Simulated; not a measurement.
Consider the formal loss of a carbene: `[SiH3]C[CH2][GaH2]` → `[CH2]` (triplet) + `[SiH3][CH2][GaH2]`.

Gas-phase electronic energies from the program, PBE0-D4/def2-TZVP geometries. CCSD(T)/CBS is the MP2 limit (def2-TZVPP, def2-QZVPP) plus CCSD(T) − MP2 in def2-TZVPP, frozen cores. This one scheme is used for every species. DFT in def2-TZVPP. HSE06 is defined as in plane-wave codes. Triplets are unrestricted, without spin–orbit coupling. For Ga outer-core shells are correlated without core-valence functions, which leaves a few kJ/mol of doubt a bond. Scalar relativity is left out up to krypton. Each species was taken in one conformer, which may not be the lowest.

```json
{"level": "r2SCANh-D4", "ΔE (kcal/mol)": "92.3", "difference from CCSD(T)/CBS": "-5.8"}
{"level": "ωB97X-V", "ΔE (kcal/mol)": "100.3", "difference from CCSD(T)/CBS": "2.2"}
{"level": "B2PLYP", "ΔE (kcal/mol)": "94.5", "difference from CCSD(T)/CBS": "-3.6"}
{"level": "revPBE", "ΔE (kcal/mol)": "90.7", "difference from CCSD(T)/CBS": "-7.4"}
{"level": "r2SCANh", "ΔE (kcal/mol)": "91.6", "difference from CCSD(T)/CBS": "-6.5"}
{"level": "HSE06", "ΔE (kcal/mol)": "96.0", "difference from CCSD(T)/CBS": "-2.1"}
{"level": "BHLYP", "ΔE (kcal/mol)": "89.6", "difference from CCSD(T)/CBS": "-8.5"}
{"level": "CAM-B3LYP", "ΔE (kcal/mol)": "94.7", "difference from CCSD(T)/CBS": "-3.4"}
{"level": "MP2/def2-SVP", "ΔE (kcal/mol)": "94.8", "difference from CCSD(T)/CBS": "-3.3"}
{"level": "CCSD(T)/def2-SVP", "ΔE (kcal/mol)": "93.0", "difference from CCSD(T)/CBS": "-5.1"}
{"level": "SCS-MP2/def2-TZVPP", "ΔE (kcal/mol)": "97.9", "difference from CCSD(T)/CBS": "-0.2"}
{"level": "CCSD/def2-TZVPP", "ΔE (kcal/mol)": "92.2", "difference from CCSD(T)/CBS": "-5.9"}
{"level": "HF/def2-QZVPP", "ΔE (kcal/mol)": "58.2", "difference from CCSD(T)/CBS": "-39.9"}
{"level": "MP2/def2-QZVPP", "ΔE (kcal/mol)": "100.0", "difference from CCSD(T)/CBS": "1.9"}
{"level": "MP2/CBS(def2)", "ΔE (kcal/mol)": "101.2", "difference from CCSD(T)/CBS": "3.1"}
{"level": "CCSD/CBS(def2)", "ΔE (kcal/mol)": "94.9", "difference from CCSD(T)/CBS": "-3.2"}
{"level": "CCSD(T)/CBS", "ΔE (kcal/mol)": "98.1", "difference from CCSD(T)/CBS": "0"}
```

Largest T1 diagnostic among the species: 0.012.

From r2SCAN to r2SCAN0 (25 % exact exchange), in def2-TZVPP and without D4, ΔE moves by −1.3 kcal/mol. At CCSD(T), def2-SVP lies −5.1 kcal/mol from the extrapolated value and def2-TZVPP −2.7 kcal/mol. The D4 term adds +3.8 kcal/mol with B3LYP and +2.0 kcal/mol with PBE0; it sums over pairs of atoms, weighted by their polarisabilities, and B3LYP, whose exchange is more repulsive, gets the larger term.

B3LYP here is the variant with VWN-RPA as its local correlation; programs differ in this.

CCSD(T)/CBS has its own doubt, a few kJ/mol and more with outer-core shells, so smaller differences from it don't rank the levels.

Wall times of runs on species here (3 to 13 atoms): PBE0-D4/def2-TZVPP single point (3 runs), 0.5 to 4.8 s each; CCSD(T)/def2-SVP single point (3 runs), 0.46 to 10 s each; r2SCANh-D4/def2-TZVPP single point (3 runs), 0.81 to 8.5 s each; MP2/def2-QZVPP single point (2 runs), 33 to 40 s each; PBE0-D4/def2-TZVP relaxation (3 runs), 2.4 to 70 s each; PBE0-D4/def2-TZVP vibrational analysis (3 runs), 1.9 s to 3.8 min each. They ran on 2 to 4 threads of AMD EPYC 7R13 or Arm Neoverse V1. The hosts were shared, and the program was a development build.
